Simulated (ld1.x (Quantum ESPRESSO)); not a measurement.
# holmium ultrasoft: all-electron and pseudo phase curves

```
Element                 : holmium
Generator               : ld1.x (Quantum ESPRESSO) 7.5
Type                    : ultrasoft
Functional              : revPBE
Relativity              : fully relativistic
Frozen core             : [Kr] 4d10
Valence charge          : 21
Reference configuration : 4f11 5s2 5p6 5d0 6s2 6p0
Partial waves           : 5s (bound): rcut 1.65, rcutus 1.95 bohr; 6s (bound): rcut 1.65, rcutus 1.95 bohr; 5p (bound): rcut 2.60, rcutus 3.00 bohr; 6p (bound, empty): rcut 2.60, rcutus 3.00 bohr; 5d (bound, empty): rcut 3.35, rcutus 4.10 bohr; 5d channel at 0.25 Ry: rcut 3.35, rcutus 4.10 bohr; 4f (bound): rcut 1.15, rcutus 1.25 bohr; 4f channel at 0.1 Ry: rcut 1.15, rcutus 1.25 bohr
Local potential         : all-electron potential smoothed inside 2.30 bohr (lloc = -1)
Core correction         : none
Augmentation charge     : PSQ, radius 1.05 bohr
```

Open shells are filled in proportion to 2j + 1 (rel_dist='average').

The phase is arctan(r·u′/u) with u = r·R(r), unwrapped; energies in Ry, scanned from -6 to 5 Ry. A pole is an energy at which the radial function vanishes at the test radius. The pseudo phase is shifted by a multiple of π to meet the all-electron one at the reference energy, and phase errors are pseudo minus all-electron; the curves can meet again beyond the range given. Levels narrower than the energy grid can be missing from the lists of poles.

Task: For each channel, where are the poles, and over which energies does the pseudopotential scatter like the atom?

Result:

| channel | radius (bohr) | reference energy (Ry) | poles, all-electron | poles, pseudo | unbroken range about the reference energy with phases within 0.05 rad | phase error 1 Ry above the reference energy (rad) |
| --- | --- | --- | --- | --- | --- | --- |
| s | 4.43 | -0.27 | -3.69, 0.20, 3.01 | -3.69, 0.20, 3.03 | below 4.6 | +0.000 |
| p1/2 | 4.43 | -0.10 | -2.17, 0.71, 3.68 | -2.17, 0.37, 2.62 | -0.1 to 0.0 | -0.735 |
| p3/2 | 4.43 | -0.08 | -1.79, 0.85, 3.92 | -1.79, -0.48, 0.62, 2.95 | -0.4 to 0.2 | -0.139 |
| d3/2 | 4.43 | -0.08 | 0.09, 2.00 | 0.09, 4.56 | below 0.5 | +1.155 |
| d5/2 | 4.43 | -0.07 | 0.12, 2.04 | 0.12, 3.34 | below 0.6 | +0.819 |
| f5/2 | 4.43 | -0.27 | -0.27, 1.58, 4.00 | -0.27, 1.58, 4.03 | below 2.6 | +0.000 |
| f7/2 | 4.43 | -0.20 | -0.19, 1.59, 4.01 | -0.19, 1.59, 4.05 | below 2.6 | +0.000 |

The ghost test of this file was not conclusive. Its overlap operator is not positive definite in a basis up to 400 Ry (lowest eigenvalue s -0.11, p1/2 -30.56, p3/2 -3.46), so the file is unfit for use: the generalised eigenproblem breaks down once the basis is large enough, and its test numbers describe a broken file.

Phases in the p3/2 channel:

```tsv
E (Ry)	all-electron	pseudo
-6.00	1.476	4.618
-5.48	1.472	4.613
-4.96	1.466	4.608
-4.44	1.460	4.602
-3.92	1.452	4.594
-3.40	1.443	4.584
-2.88	1.430	4.572
-2.36	1.413	4.555
-1.84	1.357	4.500
-1.32	-1.787	1.357
-0.80	-1.871	1.284
-0.28	-2.196	-2.220
0.24	-4.291	-4.345
0.76	-4.686	-4.783
1.28	-4.823	-5.406
1.80	-5.043	-7.593
2.32	-6.986	-7.777
2.84	-7.678	-7.844
3.36	-7.793	-7.889
3.88	-7.850	-7.931
4.40	-7.896	-7.987
4.92	-7.952	-8.093
```

The calculation behind this took 6.1 s on one thread (processor not recorded).
